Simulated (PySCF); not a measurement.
# Electron correlation in Hs⁶⁵⁺ (hassium, charge +65)

[Kr] 4d7, high-spin 4F determinant. Calculation: PySCF 2.14, in an even-tempered Gaussian basis (17 s from 11 bohr⁻², ratio 2.5; 14 p from 14 bohr⁻², ratio 2.5; 8 d from 14 bohr⁻², ratio 2.5; 4 f from 64 bohr⁻², ratio 2.7; 3 g from 95 bohr⁻², ratio 2.7); the spin-free X2C one-electron Hamiltonian (Gaussian nucleus). Frozen: [Ar] 3d10; 15 electrons correlated; the 32 highest virtual orbitals of each spin left out.

| level | correlation energy (mhartree) |
| --- | --- |
| CCSD | -310.09 |
| (T) | -0.31 |
| CCSD(T) | -310.40 |

Diagnostics: T1 = 0.00018, D1 = 0.0004, largest double amplitude 0.007.

Spin-orbit coupling is strong in this species (close to jj coupling), so the high-spin LS determinant is a model state, not a physical level.

Cost of the coupled-cluster step: 190 s of wall time on 1 thread of Neoverse-V2 (shared host), for 15 correlated electrons.

Iterations:

```
CC2 = 0
CCSD nocc = (np.int64(9), np.int64(6)), nmo = (108, 108)
frozen orbitals [[0, 1, 2, 3, 4, 5, 6, 7, 8, 9, 10, 11, 12, 13, 122, 123, 124, 125, 126, 127, 128, 129, 130, 131, 132, 133, 134, 135, 136, 137, 138, 139, 140, 141, 142, 143, 144, 145, 146, 147, 148, 149, 150, 151, 152, 153], [0, 1, 2, 3, 4, 5, 6, 7, 8, 9, 10, 11, 12, 13, 122, 123, 124, 125, 126, 127, 128, 129, 130, 131, 132, 133, 134, 135, 136, 137, 138, 139, 140, 141, 142, 143, 144, 145, 146, 147, 148, 149, 150, 151, 152, 153]]
max_cycle = 100
direct = 0
conv_tol = 1e-08
conv_tol_normt = 1e-06
diis_space = 8
diis_start_cycle = 0
Init t2, MP2 energy = -0.30509701031326
Init E_corr(UCCSD) = -0.305097010313374
cycle = 1  E_corr(UCCSD) = -0.309523675601449  dE = -0.00442666529  norm(t1,t2) = 0.00251979
cycle = 2  E_corr(UCCSD) = -0.310051684245114  dE = -0.000528008644  norm(t1,t2) = 0.000222035
cycle = 3  E_corr(UCCSD) = -0.310090085556143  dE = -3.8401311e-05  norm(t1,t2) = 2.22172e-05
cycle = 4  E_corr(UCCSD) = -0.310090140633961  dE = -5.5077818e-08  norm(t1,t2) = 4.79005e-07
cycle = 5  E_corr(UCCSD) = -0.310090099739739  dE = 4.08942228e-08  norm(t1,t2) = 2.5726e-08
cycle = 6  E_corr(UCCSD) = -0.310090100264199  dE = -5.24460642e-10  norm(t1,t2) = 1.62862e-09
UCCSD converged
E(UCCSD) = -39098.21018178723  E_corr = -0.3100901002641992
UCCSD(T) correction = -0.000310669470072525
```

At this charge the one-electron X2C treatment keeps the bare 1/r₁₂, with no two-electron picture change or Breit term. The effect here is smaller than on the frozen 1s shell; and a scalar Hamiltonian misses the large spin-orbit splitting of the p shells, which matters for ns² → np² pairs.

Spin-orbit coupling is strong in this species, so the high-spin LS determinant is a model state.
